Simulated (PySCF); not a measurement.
```xyz
20

C     -2.9928    -0.7248     0.0478
C     -3.3951     0.2354    -0.8853
N     -2.5379     1.0476    -1.5084
C     -1.2434     0.9333    -1.2185
C     -0.7186     0.0145    -0.2889
C      0.7329    -0.0522    -0.0135
C      1.5364     1.0988     0.0258
C      2.8992     0.9717     0.2874
C      3.4217    -0.3057     0.5101
N      2.6763    -1.4128     0.4729
C      1.3764    -1.2841     0.2151
C     -1.6372    -0.8331     0.3514
H     -3.7308    -1.3656     0.5348
H     -4.4553     0.3525    -1.1376
H     -0.5623     1.5947    -1.7666
H      1.0909     2.0848    -0.1247
H      3.5475     1.8494     0.3308
H      4.4876    -0.4378     0.7289
H      0.7967    -2.2132     0.1639
H     -1.2923    -1.5534     1.0967
```

Charge 0, multiplicity 1.

Task: Give the Mulliken and meta-Löwdin atomic charges from PBE-D3(BJ)/def2-TZVP // B3LYP-D3(BJ)/def2-SVP run with PySCF.

Result: 
| atom | Mulliken (e) | meta-Löwdin (e) |
|---|---|---|
| C1 | -0.07 | -0.14 |
| C2 | -0.07 | -0.01 |
| N3 | -0.14 | -0.23 |
| C4 | -0.13 | -0.01 |
| C5 | 0.14 | -0.01 |
| C6 | 0.14 | -0.01 |
| C7 | -0.20 | -0.10 |
| C8 | -0.07 | -0.14 |
| C9 | -0.07 | -0.01 |
| N10 | -0.14 | -0.23 |
| C11 | -0.13 | -0.01 |
| C12 | -0.20 | -0.10 |
| H13 | 0.11 | 0.13 |
| H14 | 0.12 | 0.12 |
| H15 | 0.12 | 0.12 |
| H16 | 0.13 | 0.13 |
| H17 | 0.11 | 0.13 |
| H18 | 0.12 | 0.12 |
| H19 | 0.12 | 0.12 |
| H20 | 0.13 | 0.13 |
